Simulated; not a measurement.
Reactions of CH6NNbO2 (`[CH3][Nb]([NH2])(=[O])[OH]`).

Gas-phase electronic energies from the program, PBE0-D4/def2-TZVP geometries. CBS: MP2 limit from def2 TZ/QZ plus the TZ coupled-cluster correction, frozen cores. This one scheme is used for every species. Functionals use def2-TZVPP. B3LYP here is the variant with VWN-RPA as its local correlation; programs differ in this. Elements past krypton have def2 core potentials. For Ge, Nb outer-core shells are correlated without core-valence functions, which leaves a few kJ/mol of doubt a bond. Scalar relativity is left out up to krypton. One conformer a species, not always the lowest.

```csv
reaction,CCSD/CBS(def2) (kJ/mol),PBE-D4 (kJ/mol),HF/CBS(def2) (kJ/mol),B3LYP-D4 (kJ/mol)
`[CH3][Nb]([NH2])(=[O])[OH]` + H₂O → `[NH2][Nb](=[O])([OH])[OH]` + CH₄,-121,-125,-138,-131
`[CH3][Nb]([NH2])(=[O])[OH]` + H–F → `[CH3][Nb](=[O])([OH])[F]` + NH₃,-78,-87,-97,-87
`[CH3][Nb]([NH2])(=[O])[OH]` + H–F → `[NH2][Nb](=[O])([OH])[F]` + CH₄,-181,-191,-206,-197
`[CH3][Nb]([NH2])(=[O])[OH]` + H₂O → `[CH3][Nb](=[O])([OH])[OH]` + NH₃,-45,-48,-55,-50
`[CH3][Nb]([NH2])(=[O])[OH]` + `[F][Al]([F])[Cl]` → `[NH2][Nb](=[O])([OH])[Cl]` + `[CH3][Al]([F])[F]`,-21,-35,-21,-32
`[CH3][Nb]([NH2])(=[O])[OH]` + `N[CH2][GeH2][OH]` → `[CH3][Nb](=[O])([OH])[OH]` + `N[CH2][GeH2][NH2]`,-19,-21,-20,-19
`[CH3][Nb]([NH2])(=[O])[OH]` + `C[Si]O` → `[CH3][Nb]([CH3])(=[O])[OH]` + `N[Si]O`,12,17,6,14
`[CH3][Nb]([NH2])(=[O])[OH]` + CH₄ → `[CH3][Nb]([CH3])(=[O])[OH]` + NH₃,130,132,134,137
`[CH3][Nb]([NH2])(=[O])[OH]` + HCl → `[NH2][Nb](=[O])([OH])[Cl]` + CH₄,-171,-174,-186,-179
```

**Question.** Give the CCSD(T)/CBS values in the same order. (Best estimate.)

**Answer.** Computed: -120, -76, -179, -44, -24, -19, 13, 131, -173 kJ/mol.

Largest T1 diagnostic: 0.022, for `[NH2][Nb](=[O])([OH])[OH]`.

Wall times of runs on species here (2 to 12 atoms): PBE-D4/def2-TZVPP single point (18 runs), 0.2 to 8.1 s each; B3LYP-D4/def2-TZVPP single point (18 runs), 0.25 to 12 s each; PBE0-D4/def2-TZVP relaxation (18 runs), 0.65 s to 3.2 min each; PBE0-D4/def2-TZVP vibrational analysis (16 runs), 0.8 s to 3.2 min each. They ran on 2 to 8 threads of various AMD EPYC, Arm Neoverse and Intel Xeon processors (where recorded). Some hosts were shared, so the times are rough. The program was a development build.
